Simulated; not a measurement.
CH$_{8}$BNSi (`CNB[SiH3]`). The species carries charge 0 and has multiplicity 1.

```xyz
12

C     0.950    1.612   -1.025
N     0.411    0.344   -0.582
B    -0.307    0.104    0.576
Si   -0.967   -1.752    1.000
H     2.038    1.567   -1.129
H     0.703    2.377   -0.290
H     0.527    1.908   -1.990
H     0.603   -0.418   -1.216
H    -0.513    1.037    1.303
H    -0.415   -2.251    2.293
H    -2.453   -1.794    1.118
H    -0.577   -2.734   -0.058
```

Task: What are the harmonic wavenumbers in cm⁻¹ at PBE0-D4/def2-TZVP (finite differences of forces, unscaled)? (Estimate.)

Result: the program gave: 106, 162, 167, 183, 360, 495, 519, 716, 717, 880, 895, 942, 942, 992, 1069, 1144, 1175, 1337, 1448, 1485, 1488, 1560, 2179, 2200, 2201, 2579, 3038, 3095, 3152, 3599.

Task: Is this a minimum?

Result: Yes, all 30 modes are real.

Task: Give the ideal-gas thermochemistry at 298.15 K and 1 bar (rigid rotor, harmonic oscillator; point group Cs, symmetry number 1).

Result: Zero-point energy 244.2 kJ/mol; H(298) − E = 264.3 kJ/mol; entropy 329.4 J/(mol·K), of which translation 162.4, rotation 106.4, vibration 60.6; G(298) − E = 166.1 kJ/mol.

Task: And at 400, 500, 600, 800 and 1000 K?

Result: 
```csv
T (K),H − E (kJ/mol),S (J/mol/K),G − E (kJ/mol)
400,276.1,363.1,130.8
500,289.8,393.8,92.9
600,305.5,422.3,52.1
800,341.4,473.8,-37.6
1000,382.0,519.0,-137.0
```

Task: Rotational constants (cm⁻¹)?

Result: 0.8948, 0.07099, 0.06815.

Wall-clock times of runs on this molecule (12 atoms): PBE0-D4/def2-TZVP relaxation, 38 s; PBE0-D4/def2-TZVP vibrational analysis, 3.5 min. They ran on 2 threads of Arm Neoverse V1. The hosts were shared, so the times are rough. The program was a development build.
